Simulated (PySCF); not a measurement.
CH, charge +1, singlet, geometry from GFN2-xTB (a state made from the parent by changing its charge); CASSCF(4,3)+NEVPT2/6-31G* in PySCF.

Input for PySCF:
```python
from pyscf import gto, scf, mcscf, mrpt
import numpy

mol = gto.M(
    atom='''
C    -0.000000   -0.000000   -0.171477
H     0.000000    0.000000    1.028862
''',
    basis='6-31g*',
    charge=1,
    spin=0,
    verbose=4,
)

mf = scf.RHF(mol)
mf.kernel()
mc = mcscf.CASSCF(mf, 3, 4)
mc.fix_spin_(ss=0.0)
mc.kernel()
occ = numpy.linalg.eigvalsh(mc.fcisolver.make_rdm1(mc.ci, mc.ncas, mc.nelecas))[::-1]
ss = mc.fcisolver.spin_square(mc.ci, mc.ncas, mc.nelecas)[0]
print('natural occupations', occ.round(4), ' <S^2>', round(ss, 4))
e2 = mrpt.NEVPT(mc).kernel()
print('E(NEVPT2) = %.10f' % (mc.e_tot + e2))
```

What does PySCF print? Leave out banner, timings and long lists.


```
PySCF version 2.14.0

[INPUT] verbose = 4
[INPUT] num. atoms = 2
[INPUT] num. electrons = 6
[INPUT] charge = 1
[INPUT] spin (= nelec alpha-beta = 2S) = 0
[INPUT] symmetry False subgroup None
[INPUT] Mole.unit = angstrom
[INPUT] Symbol           X                Y                Z      unit          X                Y                Z       unit  Magmom
[...]
nuclear repulsion = 2.64513880288818
number of shells = 8
number of NR pGTOs = 31
number of NR cGTOs = 16
basis = 6-31g*
ecp = {}

******** <class 'pyscf.scf.hf.RHF'> ********
method = RHF
initial guess = minao
damping factor = 0
level_shift factor = 0
DIIS = <class 'pyscf.scf.diis.CDIIS'>
diis_start_cycle = 1
diis_space = 8
diis_damp = 0
SCF conv_tol = 1e-09
SCF conv_tol_grad = None
SCF max_cycles = 50
direct_scf = True
direct_scf_tol = 1e-13
Set gradient conv threshold to 3.16228e-05
Initial guess from minao.
init E= -37.8662618305528
[...]
cycle= 1 E= -37.8017401610132  delta_E= 0.0645  |g|= 0.453  |ddm|= 1.16
[...]
cycle= 2 E= -37.88858468252  delta_E= -0.0868  |g|= 0.0624  |ddm|= 0.75
[...]
cycle= 3 E= -37.8900138036453  delta_E= -0.00143  |g|= 0.0168  |ddm|= 0.0894
[...]
cycle= 4 E= -37.890184939306  delta_E= -0.000171  |g|= 0.00236  |ddm|= 0.0355
[...]
cycle= 5 E= -37.8901887985183  delta_E= -3.86e-06  |g|= 0.000151  |ddm|= 0.00547
[...]
cycle= 6 E= -37.8901888094422  delta_E= -1.09e-08  |g|= 1.31e-05  |ddm|= 0.000386
[...]
cycle= 7 E= -37.8901888095075  delta_E= -6.54e-11  |g|= 7.49e-07  |ddm|= 3.9e-05
[...]
Extra cycle  E= -37.8901888095077  delta_E= -1.85e-13  |g|= 1.66e-07  |ddm|= 1.67e-06
converged SCF energy = -37.8901888095077

******** <class 'pyscf.mcscf.mc1step.CASSCF'> ********
CAS (2e+2e, 3o), ncore = 1, nvir = 12
max_cycle_macro = 50
max_cycle_micro = 4
conv_tol = 1e-07
conv_tol_grad = None
orbital rotation max_stepsize = 0.02
orbital rotation threshold for CI restart = 0.01
augmented hessian ah_max_cycle = 30
augmented hessian ah_conv_tol = 1e-12
augmented hessian ah_linear dependence = 1e-14
augmented hessian ah_level shift = 1e-08
augmented hessian ah_start_tol = 2.5
augmented hessian ah_start_cycle = 3
augmented hessian ah_grad_trust_region = 3
kf_trust_region = 3
kf_interval = 4
ci_response_space = 4
ci_grad_trust_region = 3
with_dep4 0
natorb = False
canonicalization = True
sorting_mo_energy = False
ao2mo_level = 2
internal_rotation = False
******** <class 'pyscf.fci.addons.SpinPenaltyFCISolver'> ********
max. cycles = 50
conv_tol = 1e-08
davidson only = True
[...]
CASCI E = -37.9052941037621  S^2 = 0.0000000
[...]
macro iter   3 (  6 JK    2 micro), CASSCF E = -37.9159717082968  dE = -2.28781423e-06  S^2 = 0.0000000
               |grad[o]|=0.00123  |grad[c]|=8.24e-05  |ddm|=0.000457  |maxRot[o]|=0.00495
macro iter   4 (  6 JK    2 micro), CASSCF E = -37.9159727123186  dE = -1.00402183e-06  S^2 = 0.0000000
               |grad[o]|=0.00105  |grad[c]|=5.91e-05  |ddm|=0.000127  |maxRot[o]|=0.00549
macro iter   5 (  4 JK    1 micro), CASSCF E = -37.9159727760443  dE = -6.37256647e-08  S^2 = 0.0000000
               |grad[o]|=0.000118  |grad[c]|=5.62e-05  |ddm|=9.38e-06  |maxRot[o]|=0.00208
1-step CASSCF converged in   5 macro ( 53 JK  13 micro) steps
CASSCF canonicalization
Density matrix diagonal elements [1.97696488 1.94090437 0.08213075]
CASSCF energy = -37.9159727760443
CASCI E = -37.9159727760443  E(CI) = -7.37921480966942  S^2 = 0.0000000
natural occupations [1.9991 1.9188 0.0821]  <S^2> 0.0

******** <class 'pyscf.mrpt.nevpt2.NEVPT'> ********
NEVPT2 (2e+2e, 3o), ncore = 1, nvir = 12
root = 0
Natural occ [1.99909394 1.91877531 0.08213075]
Natural orbital (expansion on meta-Lowdin AOs) in CAS space
               #1        #2        #3
0 C 1s           0.05300  -0.01235  -0.00000
0 C 2s           0.46501  -0.82924   0.00000
0 C 3s          -0.04493   0.02147   0.00000
0 C 2px         -0.00000  -0.00000   0.68327
0 C 2py         -0.00000  -0.00000  -0.69931
0 C 2pz          0.63517   0.55389  -0.00000
0 C 3px         -0.00000   0.00000  -0.09361
0 C 3py         -0.00000   0.00000   0.09584
0 C 3pz         -0.05278  -0.03735  -0.00000
0 C 3dxy         0.00043   0.00933   0.00000
0 C 3dyz        -0.00000  -0.00000   0.11569
0 C 3dz^2        0.06129   0.02356  -0.00000
0 C 3dxz        -0.00000  -0.00000  -0.11302
0 C 3dx2-y2      0.00001   0.00022   0.00000
1 H 1s           0.60071   0.05384   0.00000
1 H 2s          -0.09003   0.00390   0.00000
<CAS-nat-orb|mo-hf>  2      2        0.84982807
<CAS-nat-orb|mo-hf>  2      3        0.52447135
<CAS-nat-orb|mo-hf>  3      2       -0.52473341
<CAS-nat-orb|mo-hf>  3      3        0.85111768
<CAS-nat-orb|mo-hf>  4      4        0.89485081
Sr    (-1)',   E = -0.00395049861399
Si    (+1)',   E = -0.00000000002720
Sijrs (0)  ,   E = -0.00025955673978
Sijr  (+1) ,   E = -0.00005703934405
Srsi  (-1) ,   E = -0.00085848541993
Srs   (-2) ,   E = -0.03701188150010
Sij   (+2) ,   E = -0.00001414937549
Sir   (0)' ,   E = -0.00018611315992
Nevpt2 Energy = -0.042337724180468
E(NEVPT2) = -37.9583105002
```
